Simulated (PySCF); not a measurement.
# `[C@@H]1(C(N)=O)OCO[C@@H](F)O1`, C4H6FNO4

Cartesian coordinates in Å; atom numbers follow the order of the lines, from 1:
```xyz
16

N     2.0302    0.9221   -1.1059
C     1.5138    1.2994    0.0706
O     1.9169    2.2035    0.7545
C     0.2943    0.4403    0.4745
O     0.6079   -0.9189    0.3130
C    -0.5162   -1.7043    0.5761
O    -1.5931   -1.3533   -0.2714
C    -1.8647   -0.0142   -0.2063
F    -2.4327    0.2660    1.0251
O    -0.7784    0.7942   -0.3909
H     2.8373    1.4031   -1.4675
H     1.6644    0.1215   -1.5903
H     0.0130    0.6594    1.5187
H    -0.8249   -1.6008    1.6306
H    -0.2611   -2.7389    0.3441
H    -2.6144    0.2299   -0.9684
```

Level of theory: TDDFT B3LYP/def2-SVPD circular dichroism and optical rotation, one conformer, gas phase in PySCF. Geometry: GFN2-xTB.

The molecule is flexible and this is one conformer; a measurement averages over conformers. States above about 7.7 eV lie in this functional's continuum (it starts at minus the energy of the highest occupied orbital, well below the true ionisation energy for most functionals) and depend on the basis.

Question: Draw the ECD and absorption spectra from the lowest 12 states, each a Gaussian of half-width 0.35 eV at 1/e height.

Answer: 
```csv
E (eV),λ (nm),Δε (L mol⁻¹ cm⁻¹),ε (L mol⁻¹ cm⁻¹)
5.02,247,-0.11,1.02
5.17,240,-0.32,2.89
5.32,233,-0.62,5.68
5.47,227,-0.84,7.71
5.62,221,-0.79,7.25
5.77,215,-0.52,4.73
5.92,209,-0.23,2.23
6.07,204,-0.08,1.73
6.22,199,-0.03,8.32
6.37,195,-0.10,44.7
6.52,190,-0.35,178
6.67,186,-0.95,540
6.82,182,-1.87,1330
6.97,178,-2.89,2750
7.12,174,-3.83,4690
7.27,171,-4.72,6370
7.42,167,-4.73,6890
7.57,164,-1.72,6440
7.72,161,+4.41,5830
7.87,158,+9.05,5140
8.02,155,+8.07,3940
```
Δε uses R in velocity form, ε uses f in length form. Only the states computed contribute, so the short-wavelength end is incomplete.

Timing: the PySCF run behind this (16 atoms in its input) took 1.7 min on one thread of Intel Xeon at 2.6 GHz, with a peak memory of 1.1 GiB. The host was shared with other jobs, which can slow a run.
